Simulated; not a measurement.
An input meant for C15H21O3S3Tb⁻, that is fac-Tb(sacac)3 with one electron more (charge -1, doublet; atoms displaced at random, 0.15 Å in each coordinate).

```yaml
crystal:
  periodic: [false, false, false]
  atoms:
    - {symbol: C, position_ang: [0.705092, 0.238946, 2.038398]}
    - {symbol: C, position_ang: [0.558066, 0.055345, 3.510757]}
    - {symbol: C, position_ang: [1.603906, 0.483432, 2.122202]}
    - {symbol: C, position_ang: [1.803074, 0.356719, 1.141810]}
    - {symbol: C, position_ang: [3.026927, 0.794363, 0.907560]}
    - {symbol: C, position_ang: [-2.055189, 0.446148, -0.143185]}
    - {symbol: C, position_ang: [-2.991900, 0.498948, -0.201944]}
    - {symbol: C, position_ang: [-2.045789, 1.387864, -0.293404]}
    - {symbol: C, position_ang: [-1.349024, 1.601761, -0.354811]}
    - {symbol: C, position_ang: [-0.868711, 2.687342, -0.577553]}
    - {symbol: C, position_ang: [0.099050, -2.386614, -0.678208]}
    - {symbol: C, position_ang: [0.068295, -2.857509, -0.651154]}
    - {symbol: C, position_ang: [0.142008, -2.306902, -1.550659]}
    - {symbol: C, position_ang: [0.667263, -1.001553, -2.123466]}
    - {symbol: C, position_ang: [0.661461, -0.986293, -3.207234]}
    - {symbol: O, position_ang: [1.486873, 0.576803, 0.211475]}
    - {symbol: O, position_ang: [-0.444135, 1.501808, -0.497631]}
    - {symbol: O, position_ang: [0.552888, -0.441744, -1.581671]}
    - {symbol: S, position_ang: [-0.237285, 0.290474, 1.615729]}
    - {symbol: S, position_ang: [-1.592724, -0.151857, -0.154549]}
    - {symbol: S, position_ang: [0.146804, -1.604207, 0.188056]}
    - {symbol: Tb, position_ang: [0.255851, 0.228625, -0.462516]}
    - {symbol: H, position_ang: [1.089261, 0.349937, 3.908387]}
    - {symbol: H, position_ang: [0.140027, 0.368582, 3.693841]}
    - {symbol: H, position_ang: [0.439589, -0.604991, 3.560608]}
    - {symbol: H, position_ang: [2.363484, 0.243412, 2.254497]}
    - {symbol: H, position_ang: [3.127329, 0.465666, 1.437815]}
    - {symbol: H, position_ang: [2.722059, 1.113325, 0.514870]}
    - {symbol: H, position_ang: [2.776067, 0.233205, 0.653479]}
    - {symbol: H, position_ang: [-3.307195, 1.111289, -0.208080]}
    - {symbol: H, position_ang: [-3.205902, 0.076593, -0.524868]}
    - {symbol: H, position_ang: [-3.108058, 0.545658, 0.608930]}
    - {symbol: H, position_ang: [-2.589043, 1.941812, -0.352677]}
    - {symbol: H, position_ang: [-1.656346, 3.425777, -0.490806]}
    - {symbol: H, position_ang: [-0.764300, 2.769078, -1.275748]}
    - {symbol: H, position_ang: [-0.424338, 2.837111, -0.051426]}
    - {symbol: H, position_ang: [0.109031, -3.330801, -1.158398]}
    - {symbol: H, position_ang: [0.352633, -3.681301, -0.036844]}
    - {symbol: H, position_ang: [-0.619046, -3.552993, -0.461034]}
    - {symbol: H, position_ang: [0.254511, -2.249979, -2.248946]}
    - {symbol: H, position_ang: [0.381739, -1.431407, -3.425313]}
    - {symbol: H, position_ang: [1.366307, -0.829330, -3.145816]}
    - {symbol: H, position_ang: [0.092970, -0.487597, -3.365772]}
basis:
  gaussian: {orbitals: def2-SVP, fitting: {mean_field: def2-universal-jkfit}}
total_charge: -1
magnetization: {spin_polarized: true, initial_magnetization: 1}
hamiltonian: {xc: {name: PBEsol}, dispersion: d3bj}
scf: {omitted_lower_state_checks: [starts]}
output: {forces: true}
```

```sh
$ dft run in.yaml --threads 2 --pin off --events-out ev --progress --plain --max-ram 22528MiB --backend cuda --devices 0, --max-vram 18GiB
```

It prints (some lines left out):

```
Functional definition: PBEsol
basis functions trapped inside cores are left out: 1
2556 factors; integrals over basis functions are off by at most 3.8e0 eV
mean field evaluation 1: about -74938.1896 eV, gradient 6.5e2 eV
mean field evaluation 2: about -53627.8067 eV, gradient 3.3e3 eV
mean field evaluation 4: about -69741.0573 eV, gradient 2.0e3 eV
mean field evaluation 8: about -75979.5878 eV, gradient 4.8e1 eV
mean field evaluation 16: about -76010.0694 eV, gradient 1.2e1 eV
mean field evaluation 32: about -76010.3634 eV, gradient 1.0e-4 eV
mean field -76010.36338094 eV, -2793.3293325749 hartree, gradient 3.1e-6 eV, S^2 2.635734; 0 other end points of the search recorded, 0 dependent functions left out
reference -76010.36346323 eV, -2793.3293355988 hartree; 111, 110 occupied and 377, 378 virtual orbitals, 2556 factors
Total energy: -76011.64776494 eV, -2793.3765328160 hartree
Atom 0 force    32.442129   -21.706174    60.409211 eV/Å
Atom 1 force    65.482733   -27.888430   -54.289567 eV/Å
Atom 2 force    47.171537    26.021613    43.545975 eV/Å
Atom 3 force    23.082613    -7.244009   -15.161826 eV/Å
Atom 4 force    64.442859    27.988370    20.108657 eV/Å
Atom 5 force  -188.577957   261.805486    19.408499 eV/Å
Atom 6 force   -33.185302    28.642646    37.641937 eV/Å
Atom 7 force  -197.247109    -5.773156    14.583327 eV/Å
Atom 8 force   155.369594    89.258514   -15.380571 eV/Å
Atom 9 force   -31.403072    14.967372     4.817069 eV/Å
Atom 10 force    50.666715   849.305326    20.585370 eV/Å
Atom 11 force   -59.978125  -872.381325    81.949397 eV/Å
Atom 12 force     0.333997    17.357251   -86.789589 eV/Å
Atom 13 force    25.293613  -110.058051   -84.825291 eV/Å
Atom 14 force    32.144198    55.125699     7.587934 eV/Å
Atom 15 force    -6.961304     9.829313   -32.262130 eV/Å
Atom 16 force    71.898046   -10.508530    -8.755943 eV/Å
Atom 17 force   -20.101751   106.181149   103.353436 eV/Å
Atom 18 force  -125.122752     5.075296   -47.017538 eV/Å
Atom 19 force   264.783522  -363.218108    -4.633126 eV/Å
Atom 20 force     4.843428    38.597943    59.560064 eV/Å
Atom 21 force    -2.330006    -1.986777    -4.001108 eV/Å
Atom 22 force    30.694399    14.925990    20.845620 eV/Å
Atom 23 force   -90.156544    65.107764    37.285044 eV/Å
Atom 24 force    -9.600578   -54.938735     4.742933 eV/Å
Atom 25 force    19.672915    -6.579330    12.394951 eV/Å
Atom 26 force    19.380149   -30.505164    60.200775 eV/Å
Atom 27 force   -39.466116    55.718626   -59.688665 eV/Å
Atom 28 force    -9.194375   -49.852196   -27.305129 eV/Å
Atom 29 force   -29.635291    39.493753    -3.848436 eV/Å
Atom 30 force   -44.210641   -75.555813   -56.234795 eV/Å
Atom 31 force    -8.574878    -1.221696    21.696878 eV/Å
Atom 32 force   -19.051763    22.184161    -1.242426 eV/Å
Atom 33 force    -3.667616     3.194029     0.647546 eV/Å
Atom 34 force     7.566173     7.297470   -43.772668 eV/Å
Atom 35 force    29.014282    14.087165    33.907954 eV/Å
Atom 36 force     2.891505   -45.171510   -33.287724 eV/Å
Atom 37 force     4.732981    -5.324176     5.536951 eV/Å
Atom 38 force    -9.706634    -5.946911     2.567983 eV/Å
Atom 39 force     4.657964    -2.017298   -42.041767 eV/Å
Atom 40 force   -48.247001   -84.182457   -42.238260 eV/Å
Atom 41 force    39.930286     8.946138    -2.907451 eV/Å
Atom 42 force   -20.076822    20.948774    -7.693501 eV/Å
Dipole moment:    -0.223608    -0.007970     0.628832 e Å
Checks for a lower state left out: starts
```

**Question.** What is wrong with this run?

**Answer.** The geometry is squeezed to about two thirds of its size. The run converged. The result belongs to that input, not to the species as meant. The highest occupied level of an anion often lies above zero with these methods, and sets without diffuse functions describe the outer electron poorly. The charge -1 doublet is spin-contaminated (final ⟨S²⟩ up to 2.64, 0.75 for a pure state).

The calculation behind this (43 atoms in its input) took 14 s of wall time on one NVIDIA H100 GPU, with 2 threads of AMD EPYC 7R13. The host and GPU were shared, and the program was a development build.
